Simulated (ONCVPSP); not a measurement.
# Building the ONCV potential for At (PBE, non-relativistic).

ONCVPSP 4.0.1 input, shortened (lines: element, Z, core and valence counts, functional; n l f; lmax; l rc ep ncon nbas qcut; lloc lpopt rc5 dvloc0; l nproj debl; icmod fcfact rcfact), PBE, non-relativistic:

```
  At 85.00   13    2        4      upf
    1    0    2.00
    2    0    2.00
    2    1    6.00
    3    0    2.00
    3    1    6.00
    3    2   10.00
    4    0    2.00
    4    1    6.00
    4    2   10.00
    4    3   14.00
    5    0    2.00
    5    1    6.00
    5    2   10.00
    6    0    2.00
    6    1    5.00
    2
    0    1.10    0.00    4    8    7.50
    1    1.85    0.00    4    8    4.20
    2    1.55    0.25    3    7    7.30
    4    5    0.75    2.00
    0    2    3.30
    1    3    2.80
    2    2    1.10
    1    0.60    0.00
```

All-electron outer shells of the reference configuration (PBE, non-relativistic, ld1.x):

```csv
shell,level (eV),outermost node (bohr),outermost maximum (bohr)
5p,-109.59,0.48,0.86
5d,-44.65,0.49,0.96
6s,-15.01,1.04,1.93
6p,-6.80,1.12,2.24
```

**Question.** Is a potential produced?

**Answer.** No. ONCVPSP 4.0.1 stopped with "ERROR pspot: first pseudo wave function has node, program will stop": the optimised pseudo-wave of the first projector has a node, so the radial equation cannot be inverted for a potential. It happened in the s channel.

The ONCVPSP run behind this lasted 0.34 s of wall time on one thread (processor not recorded).
